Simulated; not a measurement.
Species: Tc4+. Configuration: [Kr] 4d3.

Method: scalar-relativistic Kohn-Sham, PBE, spin-polarised, spherical densities, finite nucleus; open shells are filled with parallel spins first (spin-orbit coupling, left out, can overturn this in heavy ions); Fermi nuclear charge, rms radius 4.4112 fm; computed with a radial shooting solver on a logarithmic mesh with Libxc functionals.

Energy parts (hartree):
| part | energy |
|---|---|
| total | -4282.15876 |
| kinetic | 4421.73905 |
| electron-nucleus | -10252.85162 |
| Hartree | 1675.85163 |
| exchange-correlation | -126.89781 |

Orbitals (lengths in bohr, moments of r in powers of bohr):
\begin{tabular}{lrrrr}
orbital & occ. & eigenvalue (hartree) & <r^4> & <r> \\ \hline
1s down & 1 & -768.6297 & 6.520e-06 & 0.03428 \\
1s up & 1 & -768.6293 & 6.520e-06 & 0.03428 \\
2s up & 1 & -111.1754 & 0.001197 & 0.1496 \\
2s down & 1 & -111.1574 & 0.001197 & 0.1496 \\
2p up & 3 & -99.68401 & 0.0008578 & 0.1304 \\
2p down & 3 & -99.67059 & 0.0008575 & 0.1304 \\
3s up & 1 & -20.80107 & 0.06027 & 0.4153 \\
3s down & 1 & -20.79193 & 0.06019 & 0.4153 \\
3p up & 3 & -17.02967 & 0.06605 & 0.4162 \\
3p down & 3 & -17.01923 & 0.06590 & 0.4162 \\
3d up & 5 & -10.93039 & 0.07001 & 0.3988 \\
3d down & 5 & -10.91387 & 0.06965 & 0.3986 \\
4s up & 1 & -4.41805 & 2.259 & 1.045 \\
4s down & 1 & -4.32596 & 2.230 & 1.041 \\
4p up & 3 & -3.36883 & 3.382 & 1.143 \\
4p down & 3 & -3.26997 & 3.364 & 1.139 \\
4d up & 3 & -1.84807 & 9.550 & 1.435 \\
4d down & 0 & -1.74551 & 9.942 & 1.443 \\
\end{tabular}

The highest occupied level is 4d up at -50.289 eV. Summed over all electrons, <r^2> = 22.22 bohr^2, which gives a Langevin (diamagnetic) susceptibility term of -17.6 x 10^-6 cm^3/mol. For comparison, the ionisation energy in NIST's Atomic Spectra Database is 57 eV (theoretical). In exact Kohn-Sham theory the highest level is minus the ionisation energy, but local and semilocal functionals leave it too shallow, through self-interaction and a potential that decays too fast; potentials with the right tail come closer.

The run behind this took 0.17 s (wall time) on one thread (processor not recorded).
